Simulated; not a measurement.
Consider the redistribution: `[NH2][Zn][CH2]F` + `C[SiH2][SiH](O)F` → `F[CH2][Zn][F]` + `C[SiH2][SiH](N)O`.

Gas-phase electronic energies from the program, PBE0-D4/def2-TZVP geometries. CCSD(T)/CBS is the MP2 limit (def2-TZVPP, def2-QZVPP) plus CCSD(T) − MP2 in def2-TZVPP, frozen cores. DFT in def2-TZVPP. B3LYP here is the variant with VWN-RPA as its local correlation; programs differ in this. Scalar relativity is left out up to krypton. One conformer a species, not always the lowest.

Problem. Is it downhill or uphill in electronic energy at CCSD(T)/CBS, and by how much? (Estimate.)

Solution. The calculation gave: Uphill: ΔE = +21.5 kJ/mol.

Problem. What do these levels give: PBE-D4, r2SCAN-D4, PBE0-D4, B3LYP-D4, ωB97X-V, ωB97M-V, PBE0, MP2/def2-TZVPP, CCSD/def2-TZVPP, CCSD(T)/def2-TZVPP, MP2/CBS(def2), CCSD/CBS(def2)? (An estimate is asked.)

Solution. Computed: PBE-D4 16.8, r2SCAN-D4 20.7, PBE0-D4 18.1, B3LYP-D4 18.9, ωB97X-V 19.4, ωB97M-V 21.0, PBE0 19.9, MP2/def2-TZVPP 27.9, CCSD/def2-TZVPP 24.7, CCSD(T)/def2-TZVPP 25.3, MP2/CBS(def2) 24.1, CCSD/CBS(def2) 20.9 kJ/mol.

Largest T1 diagnostic among the species: 0.016.

The D4 term adds −3.3 kJ/mol with B3LYP and −1.8 kJ/mol with PBE0; it sums over pairs of atoms, weighted by their polarisabilities, and B3LYP, whose exchange is more repulsive, gets the larger term. In def2-TZVPP, CCSD(T) changes the Hartree–Fock value by +5.9 kJ/mol (the triples alone add +0.6 kJ/mol) and MP2 by +8.4 kJ/mol.

Wall times of runs on species here (6 to 14 atoms): PBE-D4/def2-TZVPP single point (4 runs), 2.6 to 4.3 s each on 2 to 4 threads; B3LYP-D4/def2-TZVPP single point (4 runs), 4.8 to 9 s each on 2 to 4 threads; MP2/def2-QZVPP single point (2 runs), 28 to 42 s each on 4 threads; CCSD(T)/def2-TZVPP single point (2 runs), 6.1 to 9.9 min each on 4 threads. They ran on various AMD EPYC and Arm Neoverse processors. The hosts were shared with other jobs. The program was a development build.
